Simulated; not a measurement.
Th LX, 31 electrons, occupied as [Ar] 3d10 4s2 4p1.

Method: scalar-relativistic Kohn-Sham, exchange-only LDA, spin-polarised, spherical densities, point nucleus; open shells are filled with parallel spins first (spin-orbit coupling, left out, can overturn this in heavy ions); computed with a radial shooting solver on a logarithmic mesh with Libxc functionals.

Energy parts (Ry):
part                    energy
total              -47082.7809
kinetic             55816.4890
electron-nucleus  -110014.7091
Hartree              7710.8941
exchange             -595.4549

Orbitals (lengths in bohr, moments of r in powers of bohr):
orbital,occ.,eigenvalue (Ry),<r^4>,<1/r>
1s up,1,-8342.974,2.196e-07,118.2
1s down,1,-8342.856,2.196e-07,118.2
2s up,1,-1754.256,0.00003014,27.89
2s down,1,-1754.183,0.00003014,27.89
2p up,3,-1510.010,0.00002680,23.53
2p down,3,-1509.914,0.00002680,23.53
3s up,1,-617.8481,0.0009906,10.48
3s down,1,-617.7329,0.0009896,10.49
3p up,3,-548.9331,0.001130,9.263
3p down,3,-548.8034,0.001128,9.264
3d up,5,-490.0767,0.0008327,8.618
3d down,5,-489.9614,0.0008313,8.620
4s up,1,-304.6695,0.01341,5.170
4s down,1,-304.0848,0.01340,5.173
4p up,1,-278.5960,0.01599,4.704
4p down,0,-278.0005,0.01599,4.706

The highest occupied level is 4p up at -3790.5 eV. The density falls to 0.001 e/bohr^3 at r = 0.75 bohr.

Cost: the calculation behind this needed 0.18 s of wall time on one thread (processor not recorded).
